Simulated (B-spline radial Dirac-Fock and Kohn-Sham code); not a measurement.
What relativity does to the binding energies of Pa⁶⁰⁺

System: protactinium as Pa⁶⁰⁺ in the configuration 1s2 2s2 2p6 3s2 3p6 3d10 4s2 4p1.

Both columns are ΔSCF binding energies of the configuration average from a radial finite-basis atomic code: non-relativistic Hartree-Fock with a point nucleus, and Dirac-Fock with a finite nucleus and the Coulomb interaction alone, averaged over the two j levels with weights 2j+1.

```
shell  Hartree-Fock (eV)  Dirac-Fock (eV)  shift (eV)  shift (%)
   1s           102392.1         117003.9   +14611.82     +14.27
   2s            20757.5          24840.0    +4082.49     +19.67
   2p            20179.0          21626.2    +1447.27      +7.17
   3s             7689.4           8819.9    +1130.42     +14.70
   3p             7416.8           7884.5     +467.72      +6.31
   3d             6932.3           6957.6      +25.28      +0.36
   4s             3888.1           4305.4     +417.31     +10.73
   4p             3780.5           3967.1     +186.57      +4.94
```

Relativity binds 1s, 2s, 2p, 3s, 3p, 3d, 4s, 4p more strongly, among those listed most of all 2s in relative terms.

Values without a named source are computed, but for edge energies of neutral atoms, which are taken from tables.
